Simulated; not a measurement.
Reactions of C₂H₆BBrO (`COB(C)Br`).

Calculated with an electronic-structure code (gas phase, PBE0-D4/def2-TZVP geometries, no zero-point term in ΔE). CBS: MP2 limit from def2 TZ/QZ plus the TZ coupled-cluster correction, frozen cores. This one scheme is used for every species. DFT in def2-TZVPP. Elements past krypton have def2 core potentials. For Br, Cd, Ge, In, Mg outer-core shells are correlated without core-valence functions, which leaves a few kJ/mol of doubt a bond. Scalar relativity is left out up to krypton. One conformer a species, not always the lowest. Close contacts that the SMILES don't draw, and that count in the energies: S···B 2.15 Å in `CBCS`.

```tsv
reaction	r2SCAN-D4 (eV)	ωB97X-V (eV)	CCSD(T)/CBS(def2) (eV)
`COB(C)Br` + `[OH][Ge][F]` → `C[O][Ge][F]` + `CB(O)Br`	0.00	0.02	0.03
`COB(C)Br` + `[NH2][Cd][Br]` → `COB(Br)Br` + `[CH3][Cd][NH2]`	1.12	1.18	1.13
`COB(C)Br` + `C[NH][GeH3]` → `C[N](C)[GeH3]` + `CB(O)Br`	-0.27	-0.25	-0.28
`COB(C)Br` + `O[SiH3]` → `COB(C)O[SiH3]` + HBr	-0.45	-0.48	-0.43
`COB(C)Br` + `[OH][Cd][F]` → `C[O][Cd][F]` + `COBBr`	1.24	1.19	1.29
`COB(C)Br` + `CBCS` → `COB(S)Br` + `CBCC`	-0.32	-0.40	-0.35
`COB(C)Br` + `CS[SiH2][GeH3]` → `CSB(C)Br` + `CO[SiH2][GeH3]`	0.31	0.31	0.30
`COB(C)Br` + `C[N](C)[Mg][OH]` → `COB(O)Br` + `[CH3][Mg][N](C)C`	0.18	0.20	0.21
`COB(C)Br` + H₂S → `COB(C)S` + HBr	0.15	0.16	0.19
`COB(C)Br` + `[NH2][In]([F])[F]` → `C[NH][In]([F])[F]` + `COBBr`	1.09	1.02	1.05
```

Largest T1 diagnostic: 0.018, for `C[O][Cd][F]`.

Wall times of runs on species here (2 to 15 atoms): PBE0-D4/def2-TZVPP single point (28 runs), 0.25 to 17 s each on 2 to 4 threads, plus one NVIDIA H100 GPU for one of the runs; PBE0-D4/def2-TZVP vibrational analysis (26 runs), 2.9 s to 11 min each on 2 to 4 threads. They ran on various AMD EPYC, Arm Neoverse and Intel Xeon processors (where recorded). Some hosts and some GPUs were shared with other jobs. The program was a development build.
